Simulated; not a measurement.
Polarisability of the berkelium ion Bk+, [Rn] 5f9 7s1, at imaginary frequency. Calculated with a radial shooting solver on a logarithmic mesh with Libxc functionals: scalar-relativistic Kohn-Sham, LDA (Slater exchange, VWN5 correlation), spin-polarised, spherical densities, finite nucleus; open shells are filled with parallel spins first (spin-orbit coupling, left out, can overturn this in heavy ions); Fermi nuclear charge, rms radius 5.82 fm (estimated from 0.836 A^(1/3) + 0.57 fm). Response by self-consistent Sternheimer equations with the Hartree and adiabatic LDA kernel, the relativistic mass of each level held fixed and spin-orbit coupling left out.

w (hartree),alpha1(iw) (bohr^3)
0.00266,51.25
0.0143,50.96
0.0360,49.42
0.0697,45.10
0.118,37.32
0.186,27.88
0.280,19.63
0.413,13.75
0.605,9.788
0.892,6.919
1.35,4.623
2.12,2.767
3.59,1.397
6.94,0.5292
17.5,0.1177

Static values: alpha1 = 51.26 bohr^3 (7.596 angstrom^3; uncoupled 90.93). C6 = 467.0, triple-dipole C9 = 15740 atomic units. One-pole (London) frequency 4 C6 / (3 alpha1^2) = 0.237 hartree, against 0.321 for minus the highest occupied eigenvalue.

Time and hardware: the run behind this took 2.5 s of wall time on one thread (processor not recorded).
